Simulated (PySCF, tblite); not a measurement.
Isomers of C3H16Si4. Computed values, GFN2-xTB/tblite, gas phase, harmonic and unscaled. This tight-binding method is rough: wavenumbers can miss measured ones by several per cent, in bad cases by 10 to 20. Modes of hydrogen on silicon can be 10 to 20 % off. One conformer each.

Electronic energies: PBE0-D3(BJ)/def2-SVP at its own geometries (PySCF, gas phase).

| SMILES | electronic energy, lowest = 0 (kJ/mol) |
| --- | --- |
| C[Si@@H](C[SiH3])C([SiH3])[SiH3] | 0.0 |
| CCC[SiH2][SiH2][SiH2][SiH3] | 57.1 |
| C[SiH2][C@H]([SiH3])[SiH2]C[SiH3] | 0.8 |
| CC(C)[Si]([SiH3])([SiH3])[SiH3] | 49.6 |
| CC[SiH2][Si@@H]([SiH3])[SiH2]C | 14.9 |

**Question.** How do GFN2-xTB zero-point energies change the relative energies?

**Answer.** 
| SMILES | ZPE (kJ/mol) | of it from modes above 1550 cm⁻¹ | electronic (kJ/mol) | with ZPE, lowest = 0 (kJ/mol) | lowest mode (cm⁻¹) | rings |
| --- | --- | --- | --- | --- | --- | --- |
| C[Si@@H](C[SiH3])C([SiH3])[SiH3] | 421.5 | 240.6 | 0.0 | 0.0 | 22 | 0 |
| C[SiH2][C@H]([SiH3])[SiH2]C[SiH3] | 422.3 | 240.0 | 0.8 | 1.6 | 28 | 0 |
| CC[SiH2][Si@@H]([SiH3])[SiH2]C | 437.4 | 248.3 | 14.9 | 30.8 | 18 | 0 |
| CC(C)[Si]([SiH3])([SiH3])[SiH3] | 432.9 | 245.0 | 49.6 | 61.0 | 8i | 0 |
| CCC[SiH2][SiH2][SiH2][SiH3] | 434.5 | 242.7 | 57.1 | 70.1 | 12i | 0 |

The zero-point energies span 15.9 kJ/mol, from `C[Si@@H](C[SiH3])C([SiH3])[SiH3]` to `CC[SiH2][Si@@H]([SiH3])[SiH2]C`. Slightly imaginary modes are left out of the zero-point energy: `CC(C)[Si]([SiH3])([SiH3])[SiH3]` 7.9i cm⁻¹ and `CCC[SiH2][SiH2][SiH2][SiH3]` 11.6i cm⁻¹. The order is unchanged.

**Question.** And how do the electronic energies of GFN2-xTB itself compare?

**Answer.** `C[Si@@H](C[SiH3])C([SiH3])[SiH3]` 2.6; `C[SiH2][C@H]([SiH3])[SiH2]C[SiH3]` 0.0; `CC[SiH2][Si@@H]([SiH3])[SiH2]C` 63.5; `CC(C)[Si]([SiH3])([SiH3])[SiH3]` 38.7; `CCC[SiH2][SiH2][SiH2][SiH3]` 47.0 kJ/mol, lowest = 0. Against the energies above, taken from the same isomer `C[Si@@H](C[SiH3])C([SiH3])[SiH3]`, the largest difference is 46.0 kJ/mol. The two levels were optimised apart and needn't hold the same conformer.

Wall time of the runs with 23 atoms in the input: PBE0-D3(BJ)/def2-SVP geometry optimisation in PySCF (5 runs), 3.9 to 7.6 min each. They ran on one thread of Arm Neoverse N1 or Intel Xeon 6975P-C. Each time covers all that its run computed. The hosts were shared with other jobs, which can slow a run.
